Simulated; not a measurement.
Reactions of C₂H₆ClFSi (`C[SiH](Cl)CF`).

Calculated with an electronic-structure code (gas phase, PBE0-D4/def2-TZVP geometries, no zero-point term in ΔE). CBS: MP2 limit from def2 TZ/QZ plus the TZ coupled-cluster correction, frozen cores. This one scheme is used for every species. DFT in def2-TZVPP. def2 core potentials past Kr. For Sb outer-core shells are correlated without core-valence functions, which leaves a few kJ/mol of doubt a bond. One conformer a species, not always the lowest.

```json
{"reaction": "`C[SiH](Cl)CF` + `CBN` → `CBNCF` + `C[SiH2]Cl`", "r2SCAN-D4 (eV)": "0.22", "B2PLYP (eV)": "0.19", "ωB97M-V (eV)": "0.23", "CCSD/CBS(def2) (eV)": "0.22", "CCSD(T)/CBS(def2) (eV)": "0.22"}
{"reaction": "`C[SiH](Cl)CF` + `OB(F)S[SiH3]` → `FC[SiH]([SiH3])Cl` + `CSB(O)F`", "r2SCAN-D4 (eV)": "1.22", "B2PLYP (eV)": "1.22", "ωB97M-V (eV)": "1.28", "CCSD/CBS(def2) (eV)": "1.24", "CCSD(T)/CBS(def2) (eV)": "1.23"}
{"reaction": "`C[SiH](Cl)CF` + `FC[SiH2]S` → `C[SiH](S)Cl` + `FC[SiH2]CF`", "r2SCAN-D4 (eV)": "0.01", "B2PLYP (eV)": "0.01", "ωB97M-V (eV)": "0.01", "CCSD/CBS(def2) (eV)": "0.02", "CCSD(T)/CBS(def2) (eV)": "0.01"}
{"reaction": "`C[SiH](Cl)CF` + `O[SiH2]S` → `C[SiH](Cl)[SiH2]O` + `FCS`", "r2SCAN-D4 (eV)": "1.08", "B2PLYP (eV)": "1.12", "ωB97M-V (eV)": "1.15", "CCSD/CBS(def2) (eV)": "1.13", "CCSD(T)/CBS(def2) (eV)": "1.11"}
{"reaction": "`C[SiH](Cl)CF` + `C#C` → `C#C[SiH](C)Cl` + `CF`", "r2SCAN-D4 (eV)": "-0.57", "B2PLYP (eV)": "-0.60", "ωB97M-V (eV)": "-0.52", "CCSD/CBS(def2) (eV)": "-0.57", "CCSD(T)/CBS(def2) (eV)": "-0.57"}
{"reaction": "`C[SiH](Cl)CF` + `BC` → `BC[SiH](C)Cl` + `CF`", "r2SCAN-D4 (eV)": "-0.35", "B2PLYP (eV)": "-0.33", "ωB97M-V (eV)": "-0.34", "CCSD/CBS(def2) (eV)": "-0.37", "CCSD(T)/CBS(def2) (eV)": "-0.38"}
{"reaction": "`C[SiH](Cl)CF` + `Oc1ccccc1O` → `O[SiH](Cl)CF` + `Cc1ccccc1O`", "r2SCAN-D4 (eV)": "-1.18", "B2PLYP (eV)": "-1.27", "ωB97M-V (eV)": "-1.23", "CCSD/CBS(def2) (eV)": "-1.31", "CCSD(T)/CBS(def2) (eV)": "-1.30"}
{"reaction": "`C[SiH](Cl)CF` + `O[BH][SbH2]` → `C[SiH](Cl)[SbH2]` + `OBCF`", "r2SCAN-D4 (eV)": "-0.46", "B2PLYP (eV)": "-0.46", "ωB97M-V (eV)": "-0.45", "CCSD/CBS(def2) (eV)": "-0.48", "CCSD(T)/CBS(def2) (eV)": "-0.46"}
{"reaction": "`C[SiH](Cl)CF` + H₂S → `C[SiH](S)Cl` + `CF`", "r2SCAN-D4 (eV)": "-0.82", "B2PLYP (eV)": "-0.80", "ωB97M-V (eV)": "-0.77", "CCSD/CBS(def2) (eV)": "-0.80", "CCSD(T)/CBS(def2) (eV)": "-0.81"}
```

Largest T1 diagnostic: 0.015, for `O[BH][SbH2]`.

Wall-clock times of runs on species here (3 to 16 atoms): PBE0-D4/def2-TZVPP single point (25 runs), 0.25 to 9.5 s each on 2 to 4 threads, plus one NVIDIA H100 GPU for 2 of the runs; B97M-V/def2-TZVPP single point (17 runs), 0.55 to 14 s each on 2 to 4 threads, plus one NVIDIA H100 GPU for 2 of the runs; PBE0-D4/def2-TZVP relaxation (25 runs), 0.6 to 60 s each on 2 to 4 threads, plus one NVIDIA H100 GPU for 2 of the runs; PBE0-D4/def2-TZVP vibrational analysis (17 runs), 2.9 s to 3.2 min each on 2 to 4 threads, plus one NVIDIA H100 GPU for 2 of the runs. They ran on various AMD EPYC, Arm Neoverse and Intel Xeon processors (where recorded). Some hosts and some GPUs were shared, and the program was a development build.
